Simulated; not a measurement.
Q: All-electron calculation, scalar-relativistic Kohn-Sham, LB94 model potential, spin-polarised, spherical densities, finite nucleus; open shells are filled with parallel spins first (spin-orbit coupling, left out, can overturn this in heavy ions); Fermi nuclear charge, rms radius of each element as measured or else 0.836 A^(1/3) + 0.57 fm. Program: a radial shooting solver on a logarithmic mesh with Libxc functionals. Response by self-consistent Sternheimer equations with the Hartree and adiabatic LDA kernel, the relativistic mass of each level held fixed and spin-orbit coupling left out. For heavy and open-shell atoms this level of theory can miss by tens of per cent. Rank Tl+, Po, Kr, Bh+, Fm+, Sc3+ (NIST ground configurations) by static dipole polarisability, largest first.

A: Po 42.10, Fm+ 35.93, Bh+ 28.06, Tl+ 17.16, Kr 16.93, Sc3+ 2.204 bohr^3.

Time and hardware: 6 timed runs behind this took 0.92 to 5 s of wall time each (median 3.8 s), on one thread (processor not recorded).
